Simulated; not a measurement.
The francium ion Fr4+, configuration [Xe] 4f14 5d9.5 6s2 6p3.5 (fractional occupations, a model configuration). All-electron calculation, Dirac Kohn-Sham, PBE, spin-unpolarised, spherical densities, finite nucleus; open shells are shared between the two j in proportion to 2j + 1; Fermi nuclear charge, rms radius 5.6951 fm. Program: a radial shooting solver on a logarithmic mesh with Libxc functionals.

Unscreened Slater integrals over Kohn-Sham orbitals (eV). Large and small components are both included. Empty in this configuration: 5f5/2.

integral          value
F0(6p3/2,6p3/2)  11.982
F2(6p3/2,6p3/2)  6.6193
F0(6p3/2,6p1/2)  12.521
G2(6p3/2,6p1/2)  6.6441
F0(6p3/2,6s1/2)  13.046
G1(6p3/2,6s1/2)  7.9737
F0(6p3/2,5d5/2)  14.508
F2(6p3/2,5d5/2)  4.9381
G1(6p3/2,5d5/2)  1.5639
G3(6p3/2,5d5/2)  1.4782
F0(6p3/2,5f5/2)  12.618
F2(6p3/2,5f5/2)  6.2117
G2(6p3/2,5f5/2)  4.9100
G4(6p3/2,5f5/2)  3.5263
F0(6p1/2,6p1/2)  13.184
F0(6p1/2,6s1/2)  13.843
G1(6p1/2,6s1/2)  9.5070
F0(6p1/2,5d5/2)  15.733
G3(6p1/2,5d5/2)  2.1274
F0(6p1/2,5f5/2)  13.364
G2(6p1/2,5f5/2)  5.6827
F0(6s1/2,6s1/2)  14.655
F0(6s1/2,5d5/2)  17.125
G2(6s1/2,5d5/2)  3.3444
F0(6s1/2,5f5/2)  14.141
G3(6s1/2,5f5/2)  5.1435
F0(5d5/2,5d5/2)  23.692
F2(5d5/2,5d5/2)  12.561
F4(5d5/2,5d5/2)  8.5116
F0(5d5/2,5f5/2)  16.813
F2(5d5/2,5f5/2)  7.2760
F4(5d5/2,5f5/2)  4.4666
G1(5d5/2,5f5/2)  8.0514
G3(5d5/2,5f5/2)  4.9057
G5(5d5/2,5f5/2)  3.4697
F0(5f5/2,5f5/2)  13.743
F2(5f5/2,5f5/2)  6.8122
F4(5f5/2,5f5/2)  4.3890

Timing: the run behind this needed 0.19 s on one thread (processor not recorded).
